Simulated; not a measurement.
Program: an electronic-structure code. Geometries: PBE0-D4/def2-TZVP. ΔE: electronic, gas phase. CCSD(T)/CBS adds triple-zeta CCSD(T) − MP2 to the extrapolated MP2 energy (def2 sets, frozen cores). Functionals use def2-TZVPP. B3LYP here is the variant with VWN-RPA as its local correlation; programs differ in this. HSE06 is defined as in plane-wave codes. Scalar relativity is left out up to krypton. Each species was taken in one conformer, which may not be the lowest.

`[BH2][Zn][SiH2][ZnH]` + `OC(F)F` → `FC(F)[O][ZnH]` + `[BH2][Zn][SiH3]`  (cleavage of the Zn–Si bond)

Is it downhill or uphill in electronic energy at CCSD(T)/CBS, and by how much? (Best estimate.)

Computed: Downhill: ΔE = -10.2 kcal/mol.

What do these levels give: BLYP-D4, PBE0-D4, r2SCANh-D4, HSE06-D4, r2SCAN, B3LYP, r2SCANh, HSE06, MP2/def2-SVP, SCS-MP2/def2-TZVPP, MP2/def2-QZVPP, HF/CBS(def2)? (An estimate is asked.)

The calculation gave: BLYP-D4 -10.2, PBE0-D4 -6.5, r2SCANh-D4 -9.1, HSE06-D4 -6.4, r2SCAN -9.4, B3LYP -10.1, r2SCANh -9.1, HSE06 -6.4, MP2/def2-SVP -14.2, SCS-MP2/def2-TZVPP -12.7, MP2/def2-QZVPP -11.2, HF/CBS(def2) -14.7 kcal/mol.

Largest T1 diagnostic among the species: 0.015.

At CCSD(T), def2-SVP lies −3.3 kcal/mol from the extrapolated value and def2-TZVPP −0.7 kcal/mol. In def2-TZVPP, CCSD(T) changes the Hartree–Fock value by +2.9 kcal/mol (the triples alone add +0.5 kcal/mol) and MP2 by +2.5 kcal/mol. Leaving LDA and LC-ωPBE aside and taking each functional with its dispersion term where it has one, the values, not all of them listed here, spread over 5.6 kcal/mol, from CAM-B3LYP-D4 to PBE-D4.

Wall-clock times of runs on species here (6 to 9 atoms): CCSD(T)/def2-SVP single point, 1.4 s on 2 threads; PBE0-D4/def2-TZVP vibrational analysis (4 runs), 39 s to 2.5 min each on 2 to 4 threads, plus one NVIDIA H100 GPU for one of the runs. They ran on various AMD EPYC and Arm Neoverse processors (where recorded). Some hosts and some GPUs were shared, and the program was a development build.
